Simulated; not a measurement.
Ionisation ladder of einsteinium, from Es I to Es XXII. Each ion is in the ground configuration listed by NIST, and IE = E(next ion) - E(this ion). Calculated with a radial shooting solver on a logarithmic mesh with Libxc functionals: scalar-relativistic Kohn-Sham, BLYP, spin-polarised, spherical densities, finite nucleus; open shells are filled with parallel spins first (spin-orbit coupling, left out, can overturn this in heavy ions); Fermi nuclear charge, rms radius 5.85 fm (estimated from 0.836 A^(1/3) + 0.57 fm).

| species | configuration | E (hartree) | IE, Delta-SCF (eV) | IE, NIST (eV) | kind | error (eV) |
|---|---|---|---|---|---|---|
| Es I | [Rn] 5f11 7s2 | -33795.9315 | 6.445 | 6.368 | exp. | +0.077 |
| Es II | [Rn] 5f11 7s1 | -33795.6947 | 12.782 | 12.2 | semi-emp. | +0.582 |
| Es III | [Rn] 5f11 | -33795.2249 | 25.059 | 22.7 | semi-emp. | +2.359 |
| Es IV | [Rn] 5f10 | -33794.3040 | 40.234 | 38.8 | semi-emp. | +1.434 |
| Es V | [Rn] 5f9 | -33792.8255 | 56.765 | 54 | theory | +2.665 |
| Es VI | [Rn] 5f8 | -33790.7394 | 74.440 | 71 | theory | +3.440 |
| Es VII | [Rn] 5f7 | -33788.0038 | 98.207 | 97 | theory | +1.207 |
| Es VIII | [Rn] 5f6 | -33784.3947 | 118.29 | 113 | theory | +5.4 |
| Es IX | [Rn] 5f5 | -33780.0478 | 139.20 | 137 | theory | +2.2 |
| Es X | [Rn] 5f4 | -33774.9323 | 151.13 | 157 | theory | -5.9 |
| Es XI | [Hg] 5f7 6p2 | -33769.3785 | 169.07 | 180 | theory | -10.9 |
| Es XII | [Hg] 5f6 6p2 | -33763.1654 | 191.51 | 206 | theory | -14.5 |
| Es XIII | [Hg] 5f5 6p2 | -33756.1275 | 214.67 | 231 | theory | -16.3 |
| Es XIV | [Hg] 5f4 6p2 | -33748.2385 | 227.37 | 252 | theory | -24.6 |
| Es XV | [Hg] 5f4 6p1 | -33739.8827 | 244.74 | 270 | theory | -25.3 |
| Es XVI | [Hg] 5f4 | -33730.8887 | 279.00 | 294 | theory | -15.0 |
| Es XVII | [Hg] 5f3 | -33720.6356 | 304.38 | 317 | theory | -12.6 |
| Es XVIII | [Hg] 5f2 | -33709.4499 | 330.33 | 342 | theory | -11.7 |
| Es XIX | [Hg] 5f1 | -33697.3105 | 356.83 | 367 | theory | -10.2 |
| Es XX | [Hg] | -33684.1971 | 404.71 | 398 | theory | +6.7 |
| Es XXI | [Xe] 4f14 5d10 6s1 | -33669.3241 | 427.59 | 421 | theory | +6.6 |
| Es XXII | [Xe] 4f14 5d10 | -33653.6106 | 582.61 | 576 | theory | +6.6 |

Reference values: NIST Atomic Spectra Database (exp. = measured, semi-emp. = semi-empirical, theory = theoretical value adopted there). Errors are taken from the NIST values before rounding. The ionisation energy per charge of the ion left behind rises most, in proportion, at Es III ([Rn] 5f11), from 6.391 to 8.353 eV. Against the entries that are not theoretical the mean signed error is +5.0 % and the largest +10.4 %. Open shells are spherical and high-spin; term and fine-structure splittings are not resolved. Spin-orbit splitting is averaged out at the scalar-relativistic level.

Run times: 23 timed runs behind this took 0.36 to 0.5 s of wall time each (median 0.42 s), on one thread (processor not recorded).
